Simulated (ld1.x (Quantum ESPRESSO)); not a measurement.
Plane-wave convergence, TM potential for astatine (At)

- Element: At
- Generator: ld1.x (Quantum ESPRESSO) 7.5
- Type: norm-conserving Troullier–Martins (Kleinman–Bylander form)
- Functional: Wu–Cohen
- Relativity: non-relativistic
- Frozen core: [Xe] 4f14 5d10
- Valence charge: 7
- Reference configuration: 6s1 6p6
- Partial waves: 6s (bound): rc 2.05 bohr; 6p (bound): rc 1.80 bohr
- Local potential: all-electron potential smoothed inside 1.65 bohr (lloc = -1)
- Core correction: none

The pseudo-atom Hamiltonian at the reference potential is diagonalised in spherical Bessel functions j_l(qr) that vanish at 20 bohr, with q² up to the cutoff. All-electron valence levels (Ry): 6s -1.1489, 6p -0.5332.

Problem. How do the lowest levels (Ry) of each channel move with the cutoff, and are there ghosts?

Solution.

| cutoff (Ry) | s #1 | s #2 | s #3 | p #1 | p #2 | p #3 | d #1 | d #2 | f #1 | f #2 | Σ f·Δε (mRy) |
| --- | --- | --- | --- | --- | --- | --- | --- | --- | --- | --- | --- |
| 8 | -1.9934 | -1.1154 | -0.0261 | -0.5020 | 0.0278 | 0.1207 | -0.5120 | 0.0670 | 0.1143 | 0.2368 | 220.7 |
| 18 | -7.1032 | -1.1407 | -0.0313 | -0.5385 | 0.0268 | 0.1191 | -1.3944 | 0.0623 | 0.1143 | 0.2366 | 40.2 |
| 35 | -8.5666 | -1.1485 | -0.0314 | -0.9444 | -0.5314 | 0.0268 | -1.7571 | 0.0605 | 0.1143 | 0.2365 | 10.9 |
| 50 | -8.6395 | -1.1488 | -0.0314 | -1.0855 | -0.5323 | 0.0267 | -1.7925 | 0.0603 | 0.1143 | 0.2365 | 5.3 |
| 80 | -8.6441 | -1.1489 | -0.0315 | -1.0923 | -0.5329 | 0.0267 | -1.7953 | 0.0603 | 0.1143 | 0.2365 | 1.7 |
| 120 | -8.6443 | -1.1489 | -0.0315 | -1.0940 | -0.5331 | 0.0267 | -1.7953 | 0.0603 | 0.1143 | 0.2365 | 0.5 |
| 400 | -8.6443 | -1.1489 | -0.0315 | -1.0944 | -0.5332 | 0.0267 | -1.7953 | 0.0603 | 0.1143 | 0.2365 | 0.0 |

Result: ghost states, extra bound levels that the all-electron valence spectrum of the same l lacks: s at -117.6 eV, d at -24.4 eV, p at -14.9 eV (a true bound ghost makes a file unfit for plane-wave use); 10 mRy is reached at 40 Ry and 1 mRy at 100 Ry.

Time and hardware: the run behind this took 2 s of wall time on one thread (processor not recorded).
